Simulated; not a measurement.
Task: Species: At22+. Configuration: [Kr] 4d10 4f14 5s2 5p1 (the NIST ground configuration). All-electron calculation, non-relativistic Kohn-Sham, LB94 model potential, spin-polarised, spherical densities, point nucleus; open shells are filled with parallel spins first (spin-orbit coupling, left out, can overturn this in heavy ions); relativity is left out, which matters for an element this heavy. Program: a radial shooting solver on a logarithmic mesh with Libxc functionals. Some entries of the table are withheld. Estimate them.

orbital,occ.,eigenvalue (Ry),r(max) (bohr),<1/r> (bohr^-1)
1s up,1,-6315.461,0.01182,84.49
1s down,1,-6315.461,0.01182,84.49
2s up,1,-1108.348,0.06404,19.97
2s down,1,-1108.339,0.06404,19.97
2p up,3,-1071.072,0.04959,20.02
2p down,3,-1071.055,0.04959,20.02
3s up,1,-299.0855,0.1740,7.803
3s down,1,-299.0743,0.1740,7.803
3p up,3,-281.0343,0.1633,7.770
3p down,3,-281.0216,0.1633,7.769
3d up,5,-247.2577,0.1276,7.716
3d down,5,-247.2473,0.1276,7.716
4s up,1,-98.49832,0.3835,3.475
4s down,1,-98.49365,0.3835,3.473
4p up,3,-90.40077,0.3810,3.400
4p down,3,-90.39798,0.3811,3.398
4d down,5,-75.38454,0.3699,3.247
4d up,5,-75.38315,0.3698,3.249
4f down,7,-54.83890,0.3184,2.999
4f up,7,-54.83508,0.3183,3.001
5s down,1,-45.76902,0.7714,1.741
5s up,1,-45.75954,0.7725,1.735
5p down,0,-42.46055,0.7914,(1)
5p up,1,-42.46046,0.7928,(2)
5d up,0,(3),(4),1.556
5d down,0,(5),(6),1.562
6s up,0,-27.03111,1.349,1.056
6s down,0,-26.97290,1.348,1.053

Result: 
(1) 5p down <1/r> (bohr^-1): 1.681
(2) 5p up <1/r> (bohr^-1): 1.675
(3) 5d up eigenvalue (Ry): -36.57191
(4) 5d up r(max) (bohr): 0.8366
(5) 5d down eigenvalue (Ry): -36.55425
(6) 5d down r(max) (bohr): 0.8345

Time and hardware: the run behind this took 0.38 s of wall time on one thread (processor not recorded).
